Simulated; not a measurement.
Eu IV, 60 electrons, occupied as [Xe] 4f6 (the NIST ground configuration). Method: scalar-relativistic Kohn-Sham, LDA (Slater exchange, Perdew-Wang correlation), spin-unpolarised, spherical densities, finite nucleus; Fermi nuclear charge, rms radius 5.1115 fm; computed with a radial shooting solver on a logarithmic mesh with Libxc functionals.

Local quantities along the radius. ELF = 1/(1 + alpha^2) is the electron localisation function; alpha = (tau - tau_W)/tau_unif compares the Pauli kinetic energy density with that of the uniform gas. tau is taken from the large components.

r (bohr),ELF,alpha
0.001603,0.999,0.02545
0.002104,0.999,0.02741
0.002783,0.999,0.03077
0.003683,0.999,0.03626
0.004873,0.998,0.04540
0.006396,0.996,0.06071
0.008462,0.992,0.08987
0.0112,0.978,0.1491
0.0147,0.930,0.2754
0.01945,0.754,0.5706
0.02573,0.446,1.115
0.03377,0.327,1.434
0.04468,0.489,1.023
0.05912,0.711,0.6370
0.07823,0.712,0.6361
0.1027,0.454,1.097
0.1359,0.362,1.327
0.1798,0.651,0.7315
0.2359,0.731,0.6063
0.3122,0.336,1.407
0.4131,0.338,1.399
0.5422,0.716,0.6292
0.7174,0.608,0.8023
0.9492,0.313,1.482
1.256,0.475,1.051
1.648,0.677,0.6900
2.181,0.511,0.9777
2.886,0.112,2.823
3.788,0.004,15.96
5.012,0.000,228.2

On this mesh the ELF has minima near r = 0.034, 0.12, 0.36, 0.95 bohr, which separate the shells, and maxima near 0.068 (0.74), 0.21 (0.74), 0.54 (0.72), 1.6 (0.68).

Cost: the run behind this took 0.17 s (wall time) on one thread (processor not recorded).
